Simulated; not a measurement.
Values are calculated unless marked as measured or tabulated.
Fm I, 100 electrons, occupied as [Rn] 5f12 7s2. Code: a radial shooting solver on a logarithmic mesh with Libxc functionals. Model: scalar-relativistic Kohn-Sham, revPBE, spin-unpolarised, spherical densities, point nucleus.

Local quantities along the radius. ELF = 1/(1 + alpha^2) is the electron localisation function; alpha = (tau - tau_W)/tau_unif compares the Pauli kinetic energy density with that of the uniform gas. tau is taken from the large components.

```
   r/bohr * ELF (the largest magnitude, 1, reaches the edge; | marks zero)
 0.001168 |                                                      *
 0.001648 |                                                      *
 0.002306 |                                                      *
 0.003253 |                                                      *
 0.004552 |                                                     *
 0.006421 |                                                    *
 0.008985 |                                             *
  0.01267 |                          *
  0.01774 |                  *
  0.02502 |                              *
  0.03501 |                                        *
  0.04938 |                               *
   0.0691 |                  *
  0.09747 |                                   *
   0.1364 |                               *
   0.1924 |                  *
   0.2692 |                                      *
   0.3798 |                       *
   0.5314 |                        *
   0.7496 |                                *
    1.049 |                       *
     1.48 |                           *
     2.07 |                 *
    2.921 |       *
    4.087 |                            *
    5.765 |                                                 *
    8.067 |                                                   *
    11.38 |                                        *
```

On this mesh the ELF has minima near r = 0.018, 0.069, 0.19, 0.45, 1.0, 2.9 bohr, which separate the shells, and maxima near 0.035 (0.75), 0.12 (0.70), 0.27 (0.71), 0.63 (0.63), 1.5 (0.51), 6.8 (0.94).

Cost: the calculation behind this took 0.29 s (wall time) on one thread (processor not recorded).
